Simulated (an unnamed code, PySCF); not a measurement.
Al(F)(Cl)2(OH2) (AlCl2FH2O), SMILES O.[F][Al]([Cl])[Cl] (of its parts, which are bonded in the computed structure), neutral, multiplicity 1. Atoms are numbered in the order given.

```xyz
7

Al     0.2644    -0.0915    -0.0569
F      1.7467    -0.8730    -0.0575
Cl    -0.2505     0.9755     1.6919
Cl    -0.4537     0.6098    -1.8925
O     -0.7354    -1.7236     0.3752
H     -1.1796    -1.6384     1.2346
H     -0.1235    -2.4759     0.4303
```

Geometry: ωB97X-D3(BJ)/def2-SVP.

Vertical ionisation energy (IE) and electron affinity (EA) in eV. Rows of orbital energies are one-electron estimates. Where ΔSCF, EOM or ADC give a negative EA the extra electron is unbound and the value depends on the basis.

```csv
level,IE,EA
"−ε(HOMO), −ε(LUMO), PBE0/def2-TZVP (PySCF)",8.86,0.83
"−ε(HOMO), −ε(LUMO), PBE/def2-TZVP (PySCF)",7.42,1.74
"ΔSCF, CAM-B3LYP/def2-SVPD (unnamed code), final states of multiplicity 2 and 2",11.46,-0.10
"ΔSCF, PBE/def2-SVPD (unnamed code), final states of multiplicity 2 and 2",10.71,0.09
```

**Question.** What vertical singlet–triplet gap does ΔSCF give with CAM-B3LYP/def2-SVPD (unnamed code) and with PBE/def2-SVPD (unnamed code)? (Estimate from the structure and the level; the computed values follow.)

**Answer.** 7.42 and 6.36 eV (triplet above singlet where positive).
